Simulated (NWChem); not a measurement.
Species: bifluoride (HF$_{2}$ anion); SMILES of its parts F.[F-]

```xyz
3

F      0.0000     0.0000    -1.1503
H      0.0000     0.0000     0.0000
F      0.0000     0.0000     1.1503
```
Atoms are numbered in this order, from 1.

Program: NWChem. Geometry optimised at B3LYP/def2-SVPD; all other runs use it. Sets without diffuse functions describe the anion's extra electron poorly.

```json
[
 {"quantity": "charge (e), Mulliken F3", "level": "B3LYP/def2-SVP", "value": "-0.65"},
 {"quantity": "J(19F atom 1, 19F atom 3) (Hz)", "level": "B3LYP/pcJ-1", "value": "-8.5"},
 {"quantity": "cavity-dispersion-structure term (kcal/mol) in dimethyl sulfoxide", "level": "B3LYP/aug-cc-pVDZ, SMD", "value": "1.5"},
 {"quantity": "orbital gap (eV)", "level": "M06-L/aug-cc-pVDZ", "value": "5.81"},
 {"quantity": "anisotropy (bohr³), static", "level": "PBE0/Sadlej pVTZ", "value": "5.6"},
 {"quantity": "highest harmonic frequency (cm⁻¹)", "level": "B3LYP/def2-SVPD", "value": "1304"}
]
```
